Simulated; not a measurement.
The gradient vanishes at this geometry of [HfH3(OH)2]− (point group Cs).

```xyz
8

Hf    -0.1621     0.0009    -0.2758
O     -0.2222     0.0007     1.7123
H     -0.9180    -0.0027     2.3658
O      1.7158     0.0006    -0.9101
H      2.5449    -0.0009    -0.4369
H     -0.8015     1.8261    -0.3397
H     -1.3550    -0.0005    -1.7786
H     -0.8017    -1.8243    -0.3370
```
Charge -1, spin multiplicity 1.

Q: Is this stationary point a minimum or a saddle point for PBE0/def2-TZVPD with def2 ECPs, restricted? Give the evidence from the Hessian.

A: First-order saddle, 125i cm⁻¹. Vibrational wavenumbers (cm⁻¹): 125i, 108, 167, 273, 352, 384, 406, 499, 512, 572, 630, 684 (the lowest ones). The lowest imaginary mode moves mainly H3. Stepping along it and relaxing lowers the energy by 0.011 eV: the bonds are kept, in a shape that is five-coordinate with largest angles of 144° and 137° (that point against this one: sorted bond angles differing by up to 12°; H–O–Hf–O torsions 10/120° against 0/180°), and the point group is then C1 (minimum). Another start of this set ends 0.011 eV lower than the final point (distorted trigonal bipyramidal, trans O/O; that end against this one: sorted bond angles differing by up to 51°; H–O–Hf–O torsions 0° against 10/120°; C2v). Spin–orbit coupling is left out, which matters for heavy atoms.
